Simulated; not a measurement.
`OC[AsH]O` and `B[AsH]CO` differ in one atom or group.

PBE0-D4/def2-TZVP geometries, multiplicity 1. Each molecule was computed in one conformer, which needn't be the lowest.

Scalar relativity is left out up to krypton.

```
                             property  `OC[AsH]O`
   LUMO energy (PBE0/def2-TZVPP) / eV       -0.61
HOMO–LUMO gap (B3LYP/def2-TZVPP) / eV        5.97
  HOMO–LUMO gap (PBE/def2-TZVPP) / eV        4.24
    LUMO energy (PBE/def2-TZVPP) / eV       -1.50
  HOMO energy (B3LYP/def2-TZVPP) / eV       -6.86
HOMO energy (ωB97M-V/def2-TZVPP) / eV       -9.26
```

Question: What does the change do to each property? (Estimate.)

Answer: The calculation gave: 
```csv
property,`B[AsH]CO`,shift
LUMO energy (PBE0/def2-TZVPP) / eV,-1.73,-1.12
HOMO–LUMO gap (B3LYP/def2-TZVPP) / eV,4.92,-1.05
HOMO–LUMO gap (PBE/def2-TZVPP) / eV,3.37,-0.87
LUMO energy (PBE/def2-TZVPP) / eV,-2.66,-1.16
HOMO energy (B3LYP/def2-TZVPP) / eV,-6.84,0.02
HOMO energy (ωB97M-V/def2-TZVPP) / eV,-9.14,0.12
```

The zero-point energy changes by 15.3 kJ/mol with +3 modes.

Positive LUMOs are unbound, so they and the gaps depend on the basis.

B3LYP here is the variant with VWN-RPA as its local correlation; programs differ in this.

Wall-clock times of runs on species here (9 to 10 atoms): PBE0-D4/def2-TZVPP single point (2 runs), 1.4 to 2.5 s each; PBE0-D4/def2-TZVP vibrational analysis (2 runs), 54 s to 1.9 min each. They ran on 4 threads of Intel Xeon 6975P-C (where recorded). Some hosts were shared, so the times are rough. The program was a development build.
